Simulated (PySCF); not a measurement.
System: sum formula H10O4Br, charge 1, multiplicity 1. It need not be the lowest isomer of its formula. 
Coordinates optimised at B3LYP-D3(BJ)/def2-TZVP (unnamed code):
```xyz
15

Br     0.3042     0.1674     2.1158
H      0.4630     1.5069     2.5875
O     -0.2878     0.2738    -2.2209
H     -0.4299    -0.5043    -2.8551
H      0.6248     0.2526    -1.7675
O      1.9519     0.1794    -1.0046
H      2.7813     0.5592    -1.3175
H      1.9429     0.2308    -0.0384
O     -2.1071     0.4633    -0.4435
H     -1.8307     0.4947     0.4832
H     -2.9303     0.9586    -0.5280
O     -0.6520    -1.6259    -3.8939
H     -0.6970    -2.5760    -3.7388
H     -0.7719    -1.4738    -4.8384
H     -1.0382     0.3689    -1.5376
```
Charge +1, spin multiplicity 1.

Dispersion corrections to the total energy (kcal/mol) from the dftd3 and dftd4 libraries through PySCF: D3(BJ) without and D4 with the three-body term, each with the damping fitted for the functional named.

| functional | D3(BJ) | D4 |
|---|---|---|
| revPBE | -10.86 | -10.21 |
| LC-wPBE | -4.17 | -3.76 |
| r2SCAN | -1.51 | -1.09 |
| CAM-B3LYP | -3.52 | ___ |
| TPSS | -5.56 | ___ |
| TPSSh | -5.17 | -4.28 |
| BP86 | -6.66 | ___ |

### Question
Fill in the missing entries.

### Answer

- CAM-B3LYP, D4: -3.07
- TPSS, D4: -4.60
- BP86, D4: -4.71
